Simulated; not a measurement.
CH5BrSi: structure from calculated spectroscopic constants

These gas-phase data were calculated for one isomer of CH5BrSi at PBE0-D3(BJ)/def2-SVP (harmonic, unscaled wavenumbers; equilibrium rotational constants with average atomic masses):

| Property | Result |
| --- | --- |
| rotational constants | 15, 2.477, 2.211 GHz |
| all wavenumbers above 1500 cm⁻¹ | 3180, 3168, 3061, 2251, 2246 |
| dipole moment | 1.96 D (PBE0/def2-TZVPD) |

Candidates:

(1) `C[SiH2]Br`, a singlet
(2) `[SiH3]CBr`, a singlet

Task: Which candidate do the data belong to?

Result: Candidate (1). 2 modes lie between 2000 and 2380 cm⁻¹, one for each Si–H bond, while (2) has 3.

The same quantities for all candidates:

```
     rotational constants (GHz)   wavenumbers above 1500 cm⁻¹  dipole (D)  E above the lowest, PBE0-D3(BJ)/def2-SVP (kcal/mol)
(1)            15, 2.477, 2.211  3180, 3168, 3061, 2251, 2246        1.96                                                  0.0
(2)         20.27, 2.105, 1.975  3189, 3111, 2260, 2254, 2225        1.63                                                 38.6
```

Programs: an electronic-structure code.

Run times: 6 timed runs behind this (inputs of 8 atoms) took 9.3 s to 2.1 min of wall time each (median 24 s), on 2 threads of Intel Xeon at 2.5 GHz (Skylake/Cascade Lake). The hosts were shared with other jobs. The program was a development build.
